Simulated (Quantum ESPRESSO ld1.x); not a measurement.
Spin polarisation of the 5f4 shell in Np+. Start: [Rn] 5f(up 2, down 2) 6d(up 0.5, down 0.5) 7s(up 0.5, down 0.5); electrons of 5f are moved from spin down to spin up, other shells keep equal spins. All-electron calculation, non-relativistic Kohn-Sham, LDA (Slater exchange, Perdew-Zunger correlation), spin-polarised, spherical densities, point nucleus. Program: ld1.x of Quantum ESPRESSO 7.5.

moment (Bohr magnetons),E - E(0) (eV),e(5f up) (eV),e(5f down) (eV),7s down minus up (eV),6d down minus up (eV)
0,0.000,-16.960,-16.960,0.000,0.000
1,-0.134,-17.219,-16.683,0.039,0.131
2,-0.537,-17.459,-16.385,0.077,0.263
3,-1.208,-17.680,-16.068,0.116,0.395
4,-2.149,-17.883,-15.730,0.156,0.528

At moment 4 the spin-polarisation energy is -2.149 eV and the 5f exchange splitting 2.153 eV, that is 0.538 eV per Bohr magneton; E = -I m^2/4 would give I = 0.537 eV.

Time and hardware: 5 timed runs behind this needed 0.69 to 0.8 s of wall time each (median 0.74 s), on one thread (processor not recorded).
